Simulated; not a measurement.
Es33+, 66 electrons, occupied as [Kr] 4d10 4f14 5s2 5p4. All-electron calculation, Dirac Kohn-Sham, relativistic LDA (MacDonald-Vosko exchange, VWN5 correlation), spin-unpolarised, spherical densities, finite nucleus; open shells fill j = l - 1/2 first; Fermi nuclear charge, rms radius 5.85 fm (estimated from 0.836 A^(1/3) + 0.57 fm). Program: a radial shooting solver on a logarithmic mesh with Libxc functionals.

Unscreened Slater integrals over Kohn-Sham orbitals (cm^-1). Large and small components are both included.

integral,value
"F0(5p3/2,5p3/2)",324260
"F2(5p3/2,5p3/2)",173700
"F0(5p3/2,5p1/2)",338640
"G2(5p3/2,5p1/2)",167910
"F0(5p3/2,5s1/2)",340870
"G1(5p3/2,5s1/2)",215860
"F0(5p3/2,4f7/2)",396970
"F2(5p3/2,4f7/2)",130010
"G2(5p3/2,4f7/2)",37762
"G4(5p3/2,4f7/2)",36137
"F0(5p1/2,5p1/2)",356600
"F0(5p1/2,5s1/2)",359310
"G1(5p1/2,5s1/2)",247190
"F0(5p1/2,4f7/2)",428420
"G4(5p1/2,4f7/2)",46419
"F0(5s1/2,5s1/2)",362160
"F0(5s1/2,4f7/2)",433210
"G3(5s1/2,4f7/2)",50326
"F0(4f7/2,4f7/2)",654970
"F2(4f7/2,4f7/2)",343800
"F4(4f7/2,4f7/2)",223510
"F6(4f7/2,4f7/2)",163240

Time and hardware: the run behind this needed 0.14 s (wall time) on one thread (processor not recorded).
